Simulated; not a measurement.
AlH2(OiPr) (C3H9AlO), relaxed as a singlet with RKS r2SCAN-D4/def2-SVP, starting from the GFN2-xTB geometry. Force threshold 0.02 eV/Å.

Start:

```xyz
14

Al   -1.550   -1.800   -0.973
H    -2.161   -1.884   -2.377
H    -1.737   -2.953    0.022
O    -0.708   -0.461   -0.544
C     0.061    0.633   -0.120
C     1.535    0.371   -0.417
C    -0.167    0.877    1.370
H    -0.271    1.516   -0.684
H     1.868   -0.506    0.134
H     2.137    1.227   -0.126
H     1.670    0.185   -1.480
H    -1.228    1.025    1.561
H     0.169    0.012    1.937
H     0.380    1.757    1.696
```

| step | energy (eV) | largest force component (eV/Å) | SCF passes |
| --- | --- | --- | --- |
| 1 | -11892.8203 | 1.150 | 17 |
| 2 | -11892.9038 | 0.605 | 20 |
| 3 | -11892.9154 | 0.125 | 21 |
| 4 | -11892.9159 | 0.031 | 21 |
| 5 | -11892.9169 | 0.048 | 20 |
| 6 | -11892.9260 | 0.310 | 18 |
| 7 | -11892.9304 | 0.527 | 18 |
| 8 | -11892.9577 | 0.060 | 18 |
| 9 | -11892.9609 | 0.052 | 19 |
| 10 | -11892.9616 | 0.074 | 19 |
| 11 | -11892.9626 | 0.031 | 20 |
| 12 | -11892.9628 | 0.007 | 20 |
| 13 | -11892.9630 | 0.016 | 20 |
| 14 | -11892.9631 | 0.043 | 19 |
| 15 | -11892.9632 | 0.049 | 21 |
| 16 | -11892.9636 | 0.014 | 20 |
| 17 | -11892.9640 | 0.049 | 19 |
| 18 | -11892.9641 | 0.042 | 20 |
| 19 | -11892.9643 | 0.033 | 20 |
| 20 | -11892.9645 | 0.023 | 20 |
| 21 | -11892.9646 | 0.024 | 20 |
| 22 | -11892.9647 | 0.017 | 20 |

Force components are those of the run's own axes.

End:

```csv
atom,x (Å),y (Å),z (Å)
Al1,-1.380,-1.704,-0.914
H2,-2.480,-2.027,-2.004
H3,-0.800,-2.784,0.100
O4,-0.843,-0.090,-0.885
C5,0.057,0.747,-0.193
C6,1.490,0.270,-0.393
C7,-0.320,0.834,1.282
H8,-0.039,1.758,-0.637
H9,1.630,-0.726,0.063
H10,2.211,0.962,0.071
H11,1.724,0.199,-1.466
H12,-1.365,1.162,1.392
H13,-0.210,-0.152,1.765
H14,0.324,1.551,1.817
```

By distances, no bond broke or formed. The bond that changes most is Al1–O4, from 1.64 to 1.70 Å (atoms count from 1).

The force fell under the threshold at step 12, but the optimiser went on. No frequencies were taken in this run, so the end may be a saddle point.

Run time 43 s (2 threads of AMD EPYC 7R13 on a shared host).
